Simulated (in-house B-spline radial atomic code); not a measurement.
Radial electron density of neutral uranium, [Rn] 5f3 6d1 7s2. Computed with a B-spline radial code for spherical atoms: scalar-relativistic (X2C) PBE0, spin-polarised, spherical fractional occupations, exact exchange averaged over the configuration, Fermi nucleus of rms radius 5.8571 fm.

One-electron X2C: radii and densities carry no picture-change correction, so inner-shell <1/r> comes out high (for 1s by about 2 % at Z = 33, 5 % at 54, 10 % at 75, 30 % at 118) and <r> low.

Columns: r (bohr), 4πr²n(r) (electrons per bohr), bar.

```
0.000217    6.306 ##
0.000275    8.495 ##
0.000349    11.36 ###
0.000442    15.04 ####
 0.00056    19.78 #####
 0.00071    25.84 ######
  0.0009    33.49 ########
 0.00114    42.94 ##########
 0.00144    54.27 #############
 0.00183    67.99 #################
 0.00232    83.41 ####################
 0.00294    99.91 ########################
 0.00372    116.1 ############################
 0.00472    130.3 ################################
 0.00598    139.7 ##################################
 0.00758    142.1 ###################################
  0.0096    136.9 #################################
  0.0122    126.2 ###############################
  0.0154    117.2 #############################
  0.0195    118.4 #############################
  0.0248    136.1 #################################
  0.0314    163.1 ########################################
  0.0397    180.5 ############################################
  0.0504    171.9 ##########################################
  0.0638    148.3 ####################################
  0.0809    143.8 ###################################
   0.102    165.5 ########################################
    0.13    169.4 #########################################
   0.165    130.3 ################################
   0.208    105.3 ##########################
   0.264    120.8 #############################
   0.335    116.2 ############################
   0.424    73.28 ##################
   0.537    44.48 ###########
   0.681    38.38 #########
   0.863    28.96 #######
    1.09    17.62 ####
    1.39    11.54 ###
    1.76    7.748 ##
    2.22    4.213 #
    2.82        2 
    3.57    1.125 
    4.53   0.6472 
    5.74    0.276 
    7.27  0.07529 
    9.21  0.01201 
    11.7 0.0009514 
    14.8 3.59e-05
```

On this grid the curve has 4 maxima, near 0.00758, 0.0397, 0.13, 0.264 bohr.

The 6d up radial function P(r) = rR(r), positive near the nucleus:

| r (bohr) | P |
| --- | --- |
| 0.00598 | 0.0008076 |
| 0.0096 | 0.002656 |
| 0.0154 | 0.00832 |
| 0.0248 | 0.02404 |
| 0.0397 | 0.05861 |
| 0.0638 | 0.1088 |
| 0.102 | 0.1139 |
| 0.165 | -0.02507 |
| 0.264 | -0.1731 |
| 0.424 | 0.01491 |
| 0.681 | 0.2745 |
| 1.09 | -0.01287 |
| 1.76 | -0.5069 |
| 2.82 | -0.5839 |
| 4.53 | -0.3492 |
| 7.27 | -0.108 |
| 11.7 | -0.01302 |

The run behind this took 0.66 s on one thread (processor not recorded).
